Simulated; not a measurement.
H8NO2Si2Y (`[NH2][Y]([O][SiH3])[O][SiH3]`). Charge 0, multiplicity 1. Y: def2 effective core potential.

| atom | x (Å) | y (Å) | z (Å) |
| --- | --- | --- | --- |
| N1 | 1.8416 | -0.7818 | -2.0376 |
| Y2 | 0.4764 | -0.2003 | -0.5023 |
| O3 | -0.7156 | -1.6602 | 0.3277 |
| Si4 | -1.6862 | -2.7668 | 1.0123 |
| O5 | 0.4188 | 1.7880 | 0.0311 |
| Si6 | 0.3280 | 3.3430 | 0.4884 |
| H7 | 2.4816 | -0.1800 | -2.5423 |
| H8 | 1.9773 | -1.7144 | -2.4095 |
| H9 | -1.3239 | -2.9811 | 2.4428 |
| H10 | -3.1121 | -2.3334 | 0.9593 |
| H11 | -1.5821 | -4.0794 | 0.3124 |
| H12 | 1.3766 | 3.6611 | 1.4998 |
| H13 | 0.5195 | 4.2550 | -0.6758 |
| H14 | -0.9999 | 3.6502 | 1.0936 |

**Question.** List the harmonic frequencies (cm⁻¹, unscaled) at PBE0-D4/def2-TZVP. (Best estimate.)

**Answer.** Computed: 13i, 6, 24, 30, 61, 92, 115, 124, 146, 334, 345, 366, 447, 546, 572, 731, 733, 734, 736, 954, 955, 957, 958, 971, 996, 1011, 1043, 1553, 2190, 2191, 2191, 2191, 2199, 2202, 3535, 3618.

Wall times of runs on this molecule (14 atoms): PBE0-D4/def2-TZVP relaxation, 47 s; PBE0-D4/def2-TZVP vibrational analysis, 2.8 min. They ran on one NVIDIA H100 GPU, with 2 threads of AMD EPYC 7R13. The hosts and some GPUs were shared, and the program was a development build.
